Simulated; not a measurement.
Consider the ligand exchange at the Hf–C bond: `C#[C][Hf]([OH])([F])[F]` + HBr → `[OH][Hf]([F])([F])[Br]` + `C#C`.

Computed with an electronic-structure code on PBE0-D4/def2-TZVP structures; ΔE is electronic, products minus reactants. CCSD(T)/CBS adds triple-zeta CCSD(T) − MP2 to the extrapolated MP2 energy (def2 sets, frozen cores). This one scheme is used for every species. DFT in def2-TZVPP. HSE06 is defined as in plane-wave codes. def2 core potentials past Kr. For Br, Hf outer-core shells are correlated without core-valence functions, which leaves a few kJ/mol of doubt a bond. Scalar relativity is left out up to krypton. One conformer a species, not always the lowest.

CCSD(T)/CBS gives -1.34 eV.

(1) Another level gave -1.34 eV. Which?
A. BHLYP/def2-TZVPP
B. HF/def2-TZVPP
C. HSE06-D4/def2-TZVPP
D. BLYP/def2-TZVPP

Largest T1 diagnostic among the species: 0.016.

## Answers

(1) C. HSE06-D4 -1.34, BHLYP -1.39, BLYP -1.27, HF/def2-TZVPP -1.44 eV.

From r2SCAN to r2SCAN0 (25 % exact exchange), in def2-TZVPP and without D4, ΔE moves by −0.04 eV. At CCSD(T), def2-SVP lies +0.06 eV from the extrapolated value and def2-TZVPP +0.06 eV. In def2-TZVPP, CCSD(T) changes the Hartree–Fock value by +0.16 eV (the triples alone add +0.02 eV) and MP2 changes it by +0.12 eV.

CCSD(T)/CBS has its own doubt, a few kJ/mol and more with outer-core shells, so smaller differences from it don't rank the levels.

Wall times of runs on species here (2 to 8 atoms): PBE0-D4/def2-TZVPP single point (4 runs), 0.4 to 3.5 s each; CCSD(T)/def2-SVP single point (4 runs), 0.25 to 15 s each; PBE0-D4/def2-TZVP relaxation (4 runs), 2.4 to 40 s each; CCSD(T)/def2-TZVPP single point (4 runs), 0.89 s to 4.4 min each. They ran on 2 to 4 threads of AMD EPYC 7R13 or Arm Neoverse V2 (where recorded). Some hosts were shared, and the program was a development build.
